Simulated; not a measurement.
Born–Oppenheimer molecular dynamics of ClH3Sn (5 atoms, charge 0, multiplicity 1). It starts from a rough guess of a transition structure, not a stationary point.

Computed with an electronic-structure code, UHF/def2-SVP.

* ensemble: NVE (velocity Verlet)
* time step: 0.5 fs
* steps asked: 150
* starting velocities drawn for: 100 K
* seed: 984210

Frames 1 fs apart, positions in Å, forces in eV/Å.

Velocities at 60.0 fs (Å/ps):

```
Sn 1.96 1.15 -2.91
Cl -11.90 -5.63 13.82
H 91.12 29.63 -77.86
H 62.60 2.38 -24.21
H 33.90 30.33 -41.22
```

```xyz
5
Properties=species:S:1:pos:R:3:forces:R:3 time_fs=60.0 energy_less_start_eV=-1.944 T=5110
Sn -0.544 -0.388 0.445 0.65 0.56 0.95
Cl 0.929 0.245 -1.232 0.71 -0.56 -2.27
H -1.557 -1.780 0.617 0.44 0.57 -0.41
H -0.926 1.229 0.421 -1.70 0.43 0.36
H 0.844 -0.088 1.353 -0.11 -1.00 1.37
5
Properties=species:S:1:pos:R:3:forces:R:3 time_fs=61.0 energy_less_start_eV=-1.752 T=4614
Sn -0.542 -0.387 0.442 1.42 1.36 1.13
Cl 0.917 0.240 -1.218 1.08 -0.45 -2.79
H -1.465 -1.748 0.538 -0.34 -0.42 -0.22
H -0.872 1.233 0.399 -1.87 0.57 0.45
H 0.878 -0.063 1.318 -0.29 -1.07 1.43
5
Properties=species:S:1:pos:R:3:forces:R:3 time_fs=62.0 energy_less_start_eV=-1.489 T=3941
Sn -0.540 -0.385 0.439 2.21 2.56 1.43
Cl 0.905 0.234 -1.205 1.45 -0.32 -3.28
H -1.375 -1.721 0.456 -1.19 -1.66 -0.12
H -0.836 1.243 0.381 -1.95 0.53 0.55
H 0.908 -0.047 1.297 -0.52 -1.13 1.43
5
Properties=species:S:1:pos:R:3:forces:R:3 time_fs=63.0 energy_less_start_eV=-1.238 T=3298
Sn -0.538 -0.384 0.436 2.71 3.68 1.85
Cl 0.894 0.228 -1.194 1.82 -0.16 -3.73
H -1.298 -1.710 0.373 -1.81 -2.71 -0.15
H -0.818 1.258 0.368 -1.97 0.34 0.63
H 0.933 -0.043 1.290 -0.75 -1.16 1.39
5
Properties=species:S:1:pos:R:3:forces:R:3 time_fs=64.0 energy_less_start_eV=-1.126 T=3010
Sn -0.535 -0.382 0.434 2.63 4.05 2.31
Cl 0.884 0.222 -1.183 2.17 0.02 -4.10
H -1.237 -1.724 0.289 -1.92 -2.96 -0.21
H -0.819 1.277 0.361 -1.93 0.05 0.69
H 0.952 -0.050 1.296 -0.95 -1.16 1.32
5
Properties=species:S:1:pos:R:3:forces:R:3 time_fs=65.0 energy_less_start_eV=-1.189 T=3168
Sn -0.532 -0.380 0.431 1.98 3.41 2.61
Cl 0.874 0.216 -1.173 2.49 0.22 -4.41
H -1.194 -1.766 0.203 -1.52 -2.22 -0.15
H -0.838 1.295 0.361 -1.84 -0.28 0.72
H 0.961 -0.067 1.314 -1.11 -1.14 1.22
5
Properties=species:S:1:pos:R:3:forces:R:3 time_fs=66.0 energy_less_start_eV=-1.328 T=3523
Sn -0.530 -0.378 0.429 1.10 2.20 2.72
Cl 0.864 0.210 -1.165 2.78 0.42 -4.63
H -1.166 -1.828 0.115 -0.95 -0.95 0.10
H -0.875 1.311 0.367 -1.71 -0.59 0.73
H 0.960 -0.096 1.345 -1.22 -1.09 1.10
5
Properties=species:S:1:pos:R:3:forces:R:3 time_fs=67.0 energy_less_start_eV=-1.440 T=3812
Sn -0.527 -0.375 0.427 0.24 0.97 2.71
Cl 0.856 0.204 -1.157 3.03 0.62 -4.79
H -1.147 -1.900 0.029 -0.46 0.28 0.43
H -0.929 1.322 0.381 -1.53 -0.87 0.70
H 0.947 -0.135 1.385 -1.28 -1.01 0.95
5
Properties=species:S:1:pos:R:3:forces:R:3 time_fs=68.0 energy_less_start_eV=-1.504 T=3977
Sn -0.524 -0.372 0.426 -0.51 -0.01 2.71
Cl 0.848 0.199 -1.151 3.25 0.83 -4.89
H -1.132 -1.969 -0.054 -0.15 1.19 0.75
H -0.997 1.324 0.401 -1.31 -1.10 0.64
H 0.921 -0.183 1.435 -1.29 -0.90 0.79
5
Properties=species:S:1:pos:R:3:forces:R:3 time_fs=69.0 energy_less_start_eV=-1.549 T=4096
Sn -0.521 -0.370 0.424 -1.16 -0.71 2.76
Cl 0.841 0.194 -1.147 3.44 1.02 -4.93
H -1.119 -2.027 -0.129 0.03 1.76 1.00
H -1.077 1.316 0.427 -1.05 -1.28 0.56
H 0.884 -0.240 1.492 -1.26 -0.78 0.61
5
Properties=species:S:1:pos:R:3:forces:R:3 time_fs=70.0 energy_less_start_eV=-1.611 T=4257
Sn -0.518 -0.367 0.423 -1.74 -1.23 2.87
Cl 0.835 0.188 -1.143 3.61 1.20 -4.92
H -1.106 -2.069 -0.195 0.10 2.07 1.17
H -1.168 1.295 0.459 -0.77 -1.41 0.47
H 0.835 -0.305 1.556 -1.20 -0.63 0.41
5
Properties=species:S:1:pos:R:3:forces:R:3 time_fs=71.0 energy_less_start_eV=-1.709 T=4509
Sn -0.515 -0.364 0.422 -2.28 -1.62 3.03
Cl 0.830 0.184 -1.141 3.74 1.38 -4.88
H -1.092 -2.090 -0.250 0.13 2.20 1.28
H -1.266 1.261 0.495 -0.47 -1.47 0.35
H 0.774 -0.376 1.623 -1.11 -0.48 0.21
```

Of the whole run (75 fs, mean temperature of the second half 4494 K): The conserved energy stayed within 4.1 meV per atom of its start (net change -0.16 meV per atom), so the integration is sound. The system heated up, since it started high on the potential surface and ran downhill. A run of 0.075 ps of so small a system gives no equilibrium averages. The orbitals stay closed-shell, which can raise the energy where a bond breaks towards radicals; this wasn't checked here.

Time of the run: 2.4 min on 1 thread of Arm Neoverse V2, on a shared host, peak memory 0.13 GiB.
